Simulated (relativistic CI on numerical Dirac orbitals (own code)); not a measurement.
## Cn X: sensitivity of the levels to the model

Base calculation: Dirac-Coulomb-Breit CI, separate exchange-only KLI orbitals for each configuration, model QED, unscaled Slater integrals.

Configurations in the expansion (outside the closed core [Xe] 4f14 5d10 5f14 6s2): 6p6.6d3, 6p6.6d2.7s, 6p6.6d2.6f, 6p6.6d2.7p, 6p6.6d.7s.7p, 6p5.6d4, 6p6.6d.6f.7s, 6p6.6d2.6g, 6p6.6d2.7d, 6p6.6d2.8s, 6p6.6d.7s2, 6p6.6f.7s2, 6p6.7s2.7p, 6p6.6g.7s2, 6p6.7s2.7d, 6p6.6d.6f2, 6p6.6f2.7s, 6p6.6f3, 6p6.6f2.7p, 6p6.6f2.6g, 6p6.6f2.7d, 6p6.6d.7p2, 6p6.7s.7p2, 6p6.6f.7p2, 6p6.7p3, 6p6.6g.7p2, 6p6.7p2.7d, 6p6.6d.5g.7s, 6p6.5g.7s2, 6p6.5g.6f.7s, 6p6.5g.7s.7p, 6p6.5g.6g.7s, 6p6.5g.7s.7d, 6p6.6d.5g2, 6p6.5g2.7s, 6p6.5g2.6f, 6p6.5g2.7p, 6p6.5g2.6g, 6p6.5g2.7d. Double excitations out of closed p, d and f shells are left out; levels of such configurations are missing from the list, as are those of other unlisted configurations, and high levels can miss mixing partners. These lack a partner that the ground configuration has and come out too high: 6p6.6d2.8s.

Variants: (1) configuration mixing switched off; (2) Breit term removed. Shifts of the energy above 6p6.6d3 4F_3/2, in cm⁻¹, for the lowest level and the first level of each name with at least 55 % of one term (blank where a level changes its place among those of its configuration and J or its character, or is not in the variant):

```csv
Level,Base,Δ(1),Δ(2)
6p6.6d3 4F_3/2,0.0,0.0,0.0
6p6.6d3 4F_5/2,28842.4,-838.2,+637.3
6p6.6d3 4P_1/2,40189.9,+1041.3,+637.6
6p6.6d3 4P_5/2,61062.9,+780.0,+820.8
6p6.6d3 2P_1/2,77275.3,+2611.1,+1298.0
6p6.6d3 2H_11/2,83741.8,-839.7,+1357.7
6p6.6d3 2F_7/2,91719.3,+1306.3,+1324.6
6p6.6d2.7s 4F_3/2,137424.8,-1962.4,-113.9
6p6.6d2.7s 4F_5/2,144295.6,-2270.6,-54.4
6p6.6d2.7s 4P_1/2,162314.0,-819.2,-62.1
6p6.6d2.7s 4F_7/2,173052.3,-1905.3,+557.6
6p6.6d2.7s 4P_3/2,184079.4,-1257.9,+517.1
6p6.6d2.7s 4F_9/2,187323.0,-1753.8,+658.0
6p6.6d2.7s 2G_7/2,196809.9,-1726.6,+583.1
```

At this charge energies of transitions that change n are usually good to better than 1 %, and those within a shell (Δn = 0) to a few per cent. Terms inside the open d or f shell come out 10 to 20 % too wide with unscaled integrals. Levels and lines within the n = 5 or 6 shells can be off by up to 10 % or somewhat more, and those that change n by about 2 %, since core polarisation is missing.

Ionisation energy from the two ground configurations alone: base 134.649 eV; Breit term removed 134.743 eV.

LS names give the leading component of a level, which can be under half, so a name can repeat, a term be missing and a line seem to break the LS rules.

Time and hardware: 3 timed runs behind this took 4.3 to 4.7 s of wall time each, on one thread of Intel Xeon 6975P-C (Granite Rapids). The hosts were shared, so the times are rough.
